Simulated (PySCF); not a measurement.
## A computed series [M(mal)]+

Computed with PySCF 2.14.0, PBE0, def2-SVP on the ligands, density fitting, scalar-relativistic core potentials, no spin-orbit coupling, vacuum. Each member is relaxed from one template within its symmetry. Distances are means of the shortest metal–ligand contacts, charges and spins Mulliken's; removal energies are rigid, with the ligand's formal charge and no counterpoise, so too large; for an anion taken off a cation in vacuum most of it is the attraction of opposite charges, and multiply charged cations can part far more cheaply with an electron moved from ligand to metal. lcecp potentials hold a fixed number of 4f electrons in the core, out of states, spins and gaps. Ligands: mal malondialdehyde enolate.

```tsv
metal	basis on the metal	point group	M–mal (Å)	charge on M (e)	removal of one mal (eV)	strongest infrared band, degenerate modes summed (cm⁻¹)	unstable modes (below −25 cm⁻¹)
La	lcecp-0-SVP with ECP47	C2v	2.368	1.38	13.62	1702	0
Nd	lcecp-0-SVP with ECP50	C2v	2.313	1.35	13.98	1701	0
Eu	lcecp-0-SVP with ECP53	C2v	2.273	1.34	14.22	1700	0
Yb	lcecp-0-SVP with ECP60	C2v	2.212	1.34	14.60	1700	0
Pb	def2-SVP with ECP60	C2v	2.205	1.20	16.14	1677	0
```

Question: A further member has point group C2v, M–mal (Å) 2.241, charge on M (e) 1.34, removal of one mal (eV) 14.41, strongest infrared band, degenerate modes summed (cm⁻¹) 1700, unstable modes (below −25 cm⁻¹) 0. Which metal is it?

Answer: Dy, lcecp-0-SVP with ECP56. This is one of several that fit.

From La to Yb the M–mal distance shrinks by 0.16 Å, the lanthanide contraction, and the energy to remove one mal rises by 0.98 eV.

One start shape was tried for each, so a minimum needn't be the lowest isomer. Oxidation states forced by the potential, rare, strongly oxidising or of another configuration in reality: [La(mal)]+, [Nd(mal)]+, [Dy(mal)]+.

Run times: 23 of the runs behind this (PySCF; inputs of 9 atoms) needed 0.1 s to 3.5 min of wall time each (median 29 s), on 2 threads of various AMD EPYC, Arm Neoverse and Intel Xeon processors. The hosts were shared with other jobs, which can slow a run.
